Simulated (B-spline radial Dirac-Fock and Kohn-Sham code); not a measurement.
Ionisation of each subshell: Sg²⁸⁺

System: seaborgium as Sg²⁸⁺, [Xe] 4f14 5d10 (predicted ground configuration); nuclear rms radius 5.9666 fm (A = 269).

Calculated with a radial finite-basis atomic code, using Dirac-Fock energy differences between relaxed states, corrected for Breit and QED terms. Correlation and solid-state effects are left out. Energies are counted from the vacuum level.

All terms are in eV, carry their sign (relaxation lowers the binding energy) and add up to the binding energy; ⟨r⟩ is the mean radius of the orbital in the initial state.

```tsv
subshell	−ε (Koopmans)	relaxation	Breit	self-energy	vacuum polarisation	binding energy	⟨r⟩ (bohr)
K	166861.2	-107.53	-799.55	-627.04	197.70	165524.8	0.011
L1	33853.5	-58.48	-108.24	-114.41	35.89	33608.3	0.045
L2	32833.8	-65.76	-180.01	-20.04	7.23	32575.2	0.035
L3	24857.9	-55.79	-83.32	-10.53	-0.96	24707.3	0.048
M1	9588.2	-28.70	-23.09	-26.76	8.62	9518.3	0.117
M2	9114.6	-30.74	-38.33	-5.45	1.94	9042.0	0.109
M3	7193.9	-25.56	-16.75	-3.02	-0.31	7148.3	0.131
M4	6469.9	-29.72	-15.97	1.42	-0.34	6425.3	0.112
M5	6122.1	-28.15	-10.73	0.60	-0.31	6083.5	0.118
N1	3237.2	-9.65	-6.07	-7.56	2.46	3216.4	0.252
N2	3012.2	-10.00	-10.04	-1.42	0.55	2991.3	0.248
N3	2467.1	-7.68	-3.86	-0.77	-0.11	2454.7	0.287
N4	2117.6	-8.24	-3.30	0.44	-0.11	2106.4	0.279
N5	2023.8	-7.62	-1.94	0.22	-0.10	2014.4	0.290
N6	1564.5	-8.93	-0.73	0.44	-0.08	1555.1	0.270
N7	1537.7	-8.60	-0.11	0.34	-0.08	1529.3	0.275
O1	1334.0	-1.76	-1.83	-2.27	0.74	1328.8	0.496
O2	1232.3	-1.75	-2.89	-0.40	0.16	1227.4	0.504
O3	1070.6	-1.23	-1.07	-0.21	-0.04	1068.0	0.569
O4	912.7	-1.17	-0.82	0.13	-0.03	910.8	0.592
O5	886.4	-1.03	-0.46	0.07	-0.03	885.0	0.611
```

For the deepest level, K (1s), the Breit terms make up -0.483 % of the binding energy, QED -0.259 % and orbital relaxation -0.065 %.

Spin-orbit splittings: 2p 7868.0 eV, 3p 1893.8 eV, 3d 341.8 eV, 4p 536.6 eV, 4d 92.03 eV, 4f 25.88 eV, 5p 159.4 eV, 5d 25.84 eV.

Going to the tabulated ground configuration of the next ion removes an electron from O5 (5d5/2), computed at 885.0 eV. NIST lists 885 ± 4 eV as the ionisation energy of this species (theoretical), +0.04 eV from the computed value, within the stated uncertainty.
